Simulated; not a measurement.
PBE against PBE0 for C2H8AlN (SMILES [CH3][Al]([CH3])[NH2]), multiplicity 1. Each level is taken at its own relaxed geometries (where no basis is named, def2-TZVP; DFT functionals carry a dispersion term only where D3 is named).

The structure compared is the lowest at PBE0 among those that both levels reach and that pass the checks made (modes over 15 cm⁻¹, clear bonding, no singlet with degenerate open orbitals and, where defined, T1 under 0.022 for singlets or 0.03 for open shells and <S²> within 0.1 of the pure value). Its geometry at PBE0:

```xyz
12

C     -1.4985    -1.1281     0.0422
Al     0.1147    -0.0272     0.1377
C      0.5485     1.3554    -1.1753
N      1.2418    -0.2969     1.4821
H     -1.5670    -1.8486     0.8615
H     -1.5393    -1.6912    -0.8962
H     -2.4023    -0.5104     0.0702
H      0.6342     0.9331    -2.1821
H      1.4876     1.8689    -0.9531
H     -0.2385     2.1151    -1.2261
H      2.0992     0.2112     1.6280
H      1.1197    -0.9812     2.2111
```
Charge 0, spin multiplicity 1.

```json
[
 {"quantity": "mean C–Al bond (Å)", "PBE": "1.967", "PBE0": "1.955", "PBE − PBE0": "+0.011"},
 {"quantity": "mean C–H bond (Å)", "PBE": "1.101", "PBE0": "1.094", "PBE − PBE0": "+0.007"},
 {"quantity": "mean N–Al bond (Å)", "PBE": "1.789", "PBE0": "1.775", "PBE − PBE0": "+0.014"},
 {"quantity": "mean N–H bond (Å)", "PBE": "1.016", "PBE0": "1.007", "PBE − PBE0": "+0.009"},
 {"quantity": "highest mode (cm⁻¹)", "PBE": "3580", "PBE0": "3695", "PBE − PBE0": "-116"},
 {"quantity": "harmonic zero-point energy (kcal/mol)", "PBE": "58.95", "PBE0": "60.65", "PBE − PBE0": "-1.70"}
]
```

The ab initio and DFT runs are restricted. Only some starts were tried; other isomers or loose complexes may lie lower. Modes are matched by rank, not by symmetry. 

PBE0 is itself an approximate functional, so these are differences between two approximations. Differences are taken before rounding.
Bonds are judged by distance (1.2 times the sum of covalent radii, 1.32 for bridging hydrogen, 1.5 where pieces are held stiffly; atoms across a flat four-ring of two O, N, S or halogen bridges, and doubly bridged s-block atoms, are not joined).
